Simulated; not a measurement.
All-electron atom: Bk2+ in [Rn] 5f9 (the NIST ground configuration). Calculated with a radial shooting solver on a logarithmic mesh with Libxc functionals: scalar-relativistic Kohn-Sham, PBEsol, spin-polarised, spherical densities, point nucleus; open shells are filled with parallel spins first (spin-orbit coupling, left out, can overturn this in heavy ions).

Local quantities along the radius. ELF = 1/(1 + alpha^2) is the electron localisation function; alpha = (tau - tau_W)/tau_unif compares the Pauli kinetic energy density with that of the uniform gas (summed over spins); 4 pi r^2 rho is in e/bohr; s = |grad rho|/(2 (3 pi^2)^(1/3) rho^(4/3)) is the reduced gradient; -r V(r) is the screened charge that the Kohn-Sham potential of spin up presents (atomic units). tau is taken from the large components.

| r (bohr) | ELF | alpha | 4 pi r^2 rho | s | -r V(r) |
|---|---|---|---|---|---|
| 0.0008007 | 1.000 | 0.01770 | 22.64 | 1.072 | 96.47 |
| 0.0009247 | 1.000 | 0.01901 | 27.06 | 0.9946 | 96.38 |
| 0.001076 | 1.000 | 0.02066 | 32.52 | 0.9242 | 96.27 |
| 0.001243 | 0.999 | 0.02254 | 38.54 | 0.8671 | 96.14 |
| 0.001447 | 0.999 | 0.02497 | 45.85 | 0.8159 | 95.99 |
| 0.001671 | 0.999 | 0.02782 | 53.71 | 0.7754 | 95.83 |
| 0.00193 | 0.999 | 0.03137 | 62.48 | 0.7421 | 95.64 |
| 0.002247 | 0.999 | 0.03614 | 72.67 | 0.7143 | 95.41 |
| 0.002595 | 0.998 | 0.04201 | 83.04 | 0.6945 | 95.17 |
| 0.002997 | 0.998 | 0.04969 | 93.90 | 0.6809 | 94.88 |
| 0.003489 | 0.996 | 0.06063 | 105.5 | 0.6731 | 94.54 |
| 0.00403 | 0.994 | 0.07490 | 116.1 | 0.6717 | 94.16 |
| 0.004654 | 0.991 | 0.09485 | 125.7 | 0.6763 | 93.74 |
| 0.005418 | 0.985 | 0.1253 | 134.2 | 0.6871 | 93.23 |
| 0.006257 | 0.973 | 0.1680 | 139.8 | 0.7026 | 92.68 |
| 0.007284 | 0.947 | 0.2363 | 142.6 | 0.7228 | 92.03 |
| 0.008412 | 0.899 | 0.3352 | 142.1 | 0.7423 | 91.32 |
| 0.009715 | 0.810 | 0.4836 | 138.8 | 0.7561 | 90.53 |
| 0.01131 | 0.664 | 0.7109 | 133.3 | 0.7525 | 89.59 |
| 0.01306 | 0.506 | 0.9878 | 127.9 | 0.7165 | 88.59 |
| 0.01508 | 0.386 | 1.262 | 124.4 | 0.6366 | 87.47 |
| 0.01756 | 0.335 | 1.409 | 125.6 | 0.5119 | 86.15 |
| 0.02028 | 0.364 | 1.323 | 132.9 | 0.3908 | 84.76 |
| 0.02342 | 0.459 | 1.085 | 146.4 | 0.3085 | 83.24 |
| 0.02727 | 0.595 | 0.8248 | 164.9 | 0.2814 | 81.45 |
| 0.03149 | 0.698 | 0.6575 | 181.8 | 0.3027 | 79.59 |
| 0.03666 | 0.746 | 0.5837 | 192.7 | 0.3552 | 77.42 |
| 0.04234 | 0.725 | 0.6154 | 192.1 | 0.4158 | 75.17 |
| 0.04889 | 0.630 | 0.7664 | 181.2 | 0.4654 | 72.72 |
| 0.05692 | 0.469 | 1.065 | 164.7 | 0.4666 | 69.93 |
| 0.06574 | 0.360 | 1.333 | 154.3 | 0.3853 | 67.08 |
| 0.07592 | 0.373 | 1.296 | 156.4 | 0.2633 | 64.06 |
| 0.08838 | 0.510 | 0.9806 | 171.2 | 0.1998 | 60.70 |
| 0.1021 | 0.650 | 0.7333 | 185.7 | 0.2315 | 57.33 |
| 0.1188 | 0.702 | 0.6510 | 185.7 | 0.3213 | 53.62 |
| 0.1372 | 0.627 | 0.7709 | 166.0 | 0.4144 | 49.97 |
| 0.1585 | 0.439 | 1.131 | 137.8 | 0.4440 | 46.22 |
| 0.1845 | 0.315 | 1.476 | 119.7 | 0.3184 | 42.19 |
| 0.2131 | 0.406 | 1.211 | 123.1 | 0.1730 | 38.39 |
| 0.2461 | 0.603 | 0.8106 | 135.7 | 0.1723 | 34.61 |
| 0.2865 | 0.711 | 0.6378 | 136.7 | 0.2784 | 30.73 |
| 0.3309 | 0.680 | 0.6865 | 116.3 | 0.4139 | 27.23 |
| 0.3821 | 0.516 | 0.9693 | 84.94 | 0.5316 | 23.95 |
| 0.4448 | 0.320 | 1.456 | 58.89 | 0.5092 | 20.73 |
| 0.5137 | 0.338 | 1.399 | 48.74 | 0.3361 | 17.95 |
| 0.598 | 0.541 | 0.9218 | 46.80 | 0.2696 | 15.25 |
| 0.6907 | 0.640 | 0.7498 | 43.86 | 0.3392 | 12.88 |
| 0.7977 | 0.596 | 0.8240 | 36.82 | 0.4358 | 10.74 |
| 0.9286 | 0.486 | 1.028 | 27.96 | 0.5004 | 8.777 |
| 1.072 | 0.429 | 1.154 | 21.25 | 0.5063 | 7.227 |
| 1.239 | 0.457 | 1.091 | 16.57 | 0.5051 | 5.969 |
| 1.442 | 0.526 | 0.9494 | 12.66 | 0.5628 | 4.925 |
| 1.665 | 0.553 | 0.8983 | 9.170 | 0.6937 | 4.173 |
| 1.923 | 0.506 | 0.9881 | 5.955 | 0.9077 | 3.616 |
| 2.239 | 0.369 | 1.306 | 3.260 | 1.259 | 3.184 |
| 2.586 | 0.199 | 2.009 | 1.578 | 1.784 | 2.866 |
| 3.01 | 0.066 | 3.751 | 0.6178 | 2.675 | 2.615 |
| 3.476 | 0.016 | 7.912 | 0.2158 | 4.075 | 2.484 |
| 4.015 | 0.003 | 19.07 | 0.06432 | 6.469 | 2.403 |
| 4.674 | 0.000 | 53.91 | 0.01507 | 11.04 | 2.302 |
| 5.397 | 0.000 | 154.9 | 0.003226 | 19.26 | 2.202 |

On this mesh the ELF has minima near r = 0.018, 0.066, 0.18, 0.44, 1.1 bohr, which separate the shells, and maxima near 0.037 (0.75), 0.12 (0.70), 0.29 (0.71), 0.69 (0.64), 1.7 (0.55).

Self-consistent cycle (total energy in hartree, residual of the potential): 1: -32049.86476, 2e+01; 2: -32067.98345, 1e+01; 3: -32069.81544, 2e+00; 4: -32069.05938, 1e+00; 5: -32069.27088, 4e-01; 6: -32069.31190, 8e-02; 7: -32069.31489, 4e-03; 8: -32069.31496, 7e-03; 9: -32069.31500, 7e-04; 10: -32069.31500, 4e-04; 11: -32069.31500, 8e-06; 12: -32069.31500, 7e-06; 13: -32069.31500, 2e-07; 14: -32069.31500, 3e-08; 15: -32069.31500, 2e-08.

Timing: the run behind this needed 0.51 s of wall time on one thread of Arm Neoverse N1. The host was shared, so the time is rough.
